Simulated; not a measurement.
C₂H₇AsSeSi (`CC(=[Se])[AsH][SiH3]`). Charge 0, multiplicity 1.

Z-matrix (Å, degrees):
```
C
C 1 1.488
H 1 1.090 2 111.6
H 1 1.096 2 110.7 3 122.4
H 1 1.096 2 109.4 3 -120.9
Se 2 1.767 1 123.3 3 4.7
As 2 1.941 1 116.7 3 -170.2
Si 7 2.362 2 96.9 1 -135.7
H 7 1.526 2 97.2 1 -38.7
H 8 1.483 7 111.1 2 34.2
H 8 1.480 7 109.0 2 -88.4
H 8 1.489 7 106.3 2 154.1
```

List the harmonic frequencies (cm⁻¹, unscaled) at PBE0-D4/def2-TZVP. (An estimate is asked.)

Computed: 35, 93, 135, 158, 175, 271, 364, 405, 455, 469, 553, 631, 754, 810, 872, 924, 937, 985, 1125, 1164, 1376, 1454, 1459, 2182, 2211, 2241, 2263, 3028, 3087, 3146.

Is this a minimum?

Yes, all 30 modes are real.

Give the ideal-gas thermochemistry at 298.15 K and 1 bar (rigid rotor, harmonic oscillator; point group C1, symmetry number 1).

Zero-point energy 201.9 kJ/mol; H(298) − E = 227.3 kJ/mol; entropy 401.0 J/(mol·K), of which translation 175.7, rotation 124.3, vibration 101.0; G(298) − E = 107.7 kJ/mol. Modes under 100 cm⁻¹ are hindered rotations or soft bends, so the harmonic entropy is rough.

And at 400, 500, 600, 800 and 1000 K?


```
T (K)  H − E (kJ/mol)  S (J/mol/K)  G − E (kJ/mol)
  400           241.8        442.6            64.7
  500           258.1        478.9            18.6
  600           276.0        511.6           -30.9
  800           315.8        568.7          -139.1
 1000           359.6        617.4          -257.8
```

Rotational constants (cm⁻¹)?

0.06914, 0.03356, 0.02497.

Wall times of runs on this molecule (12 atoms): PBE0-D4/def2-TZVP relaxation, 80 s; PBE0-D4/def2-TZVP vibrational analysis, 2.5 min. They ran on 4 threads of AMD EPYC 9R45. The hosts were shared, so the times are rough. The program was a development build.
